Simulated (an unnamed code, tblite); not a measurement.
Cost and result up the ladder for Ti(NMe2)4 (C8H24N4Ti) (37 atoms). Total charge 0; singlet. Geometry: r2SCAN-D4/def2-SVP.

Cartesian coordinates in Å:
```
Ti 0.0000 0.0000 0.0000
N -0.1619 -0.8784 -1.6893
C 0.9074 -0.6893 -2.6434
C -1.1751 -1.7980 -2.1410
H 1.4170 -1.6449 -2.8982
H 1.6737 -0.0038 -2.2381
H 0.5424 -0.2532 -3.5981
H -1.9519 -1.9269 -1.3708
H -1.6711 -1.4458 -3.0709
H -0.7537 -2.8030 -2.3648
N -0.3808 1.8602 -0.2156
C -0.6560 2.6262 0.9789
C -0.5256 2.6225 -1.4297
H 0.0482 3.4774 1.1000
H -0.5645 1.9907 1.8784
H -1.6830 3.0539 0.9765
H -0.3306 1.9895 -2.3098
H -1.5508 3.0412 -1.5374
H 0.1759 3.4835 -1.4659
N 1.7779 -0.2079 0.6691
C 2.3777 -1.5193 0.5693
C 2.6727 0.7916 1.1952
H 3.2869 -1.5178 -0.0718
H 1.6649 -2.2408 0.1305
H 2.6830 -1.9150 1.5619
H 2.1783 1.7753 1.2275
H 3.0115 0.5454 2.2245
H 3.5896 0.8966 0.5738
N -1.2351 -0.7739 1.2359
C -0.9722 -1.6160 2.3752
C -2.6290 -0.4177 1.0955
H -1.2855 -1.1351 3.3282
H 0.1040 -1.8378 2.4525
H -1.5165 -2.5827 2.3117
H -2.7737 0.2539 0.2298
H -3.2733 -1.3091 0.9363
H -3.0208 0.1083 1.9941
```

The unnamed code on 2 threads of AMD EPYC 7R13 on a shared host and a share (18 GiB) of an NVIDIA H100 80GB HBM3; xTB runs through tblite. Times are rough, summed over both states, and most runs start from the orbitals of an earlier one. PBE0-D4/def2-TZVP serves as the yardstick here, not as an exact answer. The other state is a doublet.

The xTB rows come from tblite. Single mean-field runs in def2-TZVP are fitted with def2-universal-jkfit. HOMO above LUMO, or a gap near zero within one spin, warns that the state may not be the lowest or that an electron is smeared out.

Run but left out: B2PLYP/def2-TZVP (charge +1 doublet: ⟨S²⟩ 0.91, where a pure state has 0.75).

Raw xTB energies of ions are shifted by several eV.

| level | functions | vertical IE (eV) | difference from PBE0-D4/def2-TZVP (eV) | remarks |
| --- | --- | --- | --- | --- |
| PBE-D4/def2-TZVP (with forces) | 561 | 6.70 | -0.45 | gap within one spin near zero (+1 doublet) |
| GFN2-xTB | 81 | 10.58 | 3.43 | – |
| GFN1-xTB | 105 | 11.90 | 4.75 | – |
| PBE0-D4/def2-TZVP (with forces) | 561 | 7.15 | 0.00 | – |

Estimate how long each takes.

PBE-D4/def2-TZVP (with forces) 12 s; PBE0-D4/def2-TZVP (with forces) 22 s. On shared hardware such times vary by a factor of up to 3.
